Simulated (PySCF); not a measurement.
The aim was a calculation of C$_{2}$H$_{3}$ClF$_{2}$Si (SMILES C=C[Si](F)(F)Cl), singlet, at a GFN2-xTB geometry with CASSCF(6,7)/6-31G (PySCF).

The PySCF input:
```python
from pyscf import gto, scf, mcscf
import numpy

mol = gto.M(
    atom='''
C    -2.594486    0.629109    0.289893
C    -1.454215    0.849335   -0.351024
Si    0.195243    0.120219    0.140808
F     0.084512   -0.596462    1.566692
F     1.248801    1.280611    0.467663
Cl    1.011432   -1.133997   -1.166276
H    -2.643402   -0.003555    1.160624
H    -3.523294    1.076403   -0.026201
H    -1.468660    1.494028   -1.221457
''',
    basis='6-31g',
    charge=0,
    spin=0,
    verbose=4,
)

mf = scf.RHF(mol)
mf.kernel()
mc = mcscf.CASSCF(mf, 7, 7)
mc.fix_spin_(ss=0.0)
mc.kernel()
occ = numpy.linalg.eigvalsh(mc.fcisolver.make_rdm1(mc.ci, mc.ncas, mc.nelecas))[::-1]
ss = mc.fcisolver.spin_square(mc.ci, mc.ncas, mc.nelecas)[0]
print('natural occupations', occ.round(4), ' <S^2>', round(ss, 4))
```

What the program printed (banner, timings and long lists left out):

```
initial guess = minao
damping factor = 0
level_shift factor = 0
DIIS = <class 'pyscf.scf.diis.CDIIS'>
diis_start_cycle = 1
diis_space = 8
diis_damp = 0
SCF conv_tol = 1e-09
SCF conv_tol_grad = None
SCF max_cycles = 50
direct_scf = True
direct_scf_tol = 1e-13
Set gradient conv threshold to 3.16228e-05
Initial guess from minao.
init E= -1025.62355447652
  HOMO = -0.296991131239655  LUMO = 0.0298656791250145  gap/eV = 8.89423
cycle= 1 E= -1024.6397686837  delta_E= 0.984  |g|= 0.641  |ddm|= 2.72
  HOMO = -0.469945861851295  LUMO = 0.0568222953687068  gap/eV = 14.33409
cycle= 2 E= -1024.72109118703  delta_E= -0.0813  |g|= 0.37  |ddm|= 1.04
  HOMO = -0.436574649335355  LUMO = 0.0864461582027869  gap/eV = 14.23212
cycle= 3 E= -1024.74321155231  delta_E= -0.0221  |g|= 0.0446  |ddm|= 0.265
  HOMO = -0.42867296612576  LUMO = 0.0963540014703206  gap/eV = 14.28671
cycle= 4 E= -1024.7439982515  delta_E= -0.000787  |g|= 0.0104  |ddm|= 0.0779
  HOMO = -0.429431449444704  LUMO = 0.0952850717323561  gap/eV = 14.27826
cycle= 5 E= -1024.74404753672  delta_E= -4.93e-05  |g|= 0.00285  |ddm|= 0.0205
  HOMO = -0.429153081542831  LUMO = 0.0954335847370866  gap/eV = 14.27473
cycle= 6 E= -1024.74405210474  delta_E= -4.57e-06  |g|= 0.00113  |ddm|= 0.00556
  HOMO = -0.42905376757265  LUMO = 0.0954708690758039  gap/eV = 14.27304
cycle= 7 E= -1024.74405267259  delta_E= -5.68e-07  |g|= 0.000308  |ddm|= 0.00231
  HOMO = -0.429052584241296  LUMO = 0.0954818488991314  gap/eV = 14.27331
cycle= 8 E= -1024.744052732  delta_E= -5.94e-08  |g|= 0.00011  |ddm|= 0.000705
  HOMO = -0.429035560173006  LUMO = 0.0954924701644773  gap/eV = 14.27313
cycle= 9 E= -1024.74405273859  delta_E= -6.6e-09  |g|= 2.67e-05  |ddm|= 0.000287
  HOMO = -0.429041675957177  LUMO = 0.0954882188775485  gap/eV = 14.27319
cycle= 10 E= -1024.74405273907  delta_E= -4.78e-10  |g|= 1.11e-05  |ddm|= 6.55e-05
  HOMO = -0.429039987215937  LUMO = 0.0954893898372147  gap/eV = 14.27317
Extra cycle  E= -1024.74405273913  delta_E= -5.73e-11  |g|= 5.27e-06  |ddm|= 1.94e-05
converged SCF energy = -1024.74405273913
Traceback (most recent call last):
  File "input.py", line 26, in <module>
  File "site-packages/pyscf/mcscf/mc1step.py", line 870, in kernel
  File "site-packages/pyscf/mcscf/casci.py", line 875, in check_sanity
  File "site-packages/pyscf/mcscf/casci.py", line 825, in ncore
AssertionError
```

Task: Find the mistake and give the fix.

Result: The active electrons leave an odd number for the core. The run stops with an error: `AssertionError`. Mend: 6 active electrons.
```diff
 mf.kernel()
-mc = mcscf.CASSCF(mf, 7, 7)
+mc = mcscf.CASSCF(mf, 7, 6)
 mc.fix_spin_(ss=0.0)
```
The mended run converges to -1024.82023 Eh.
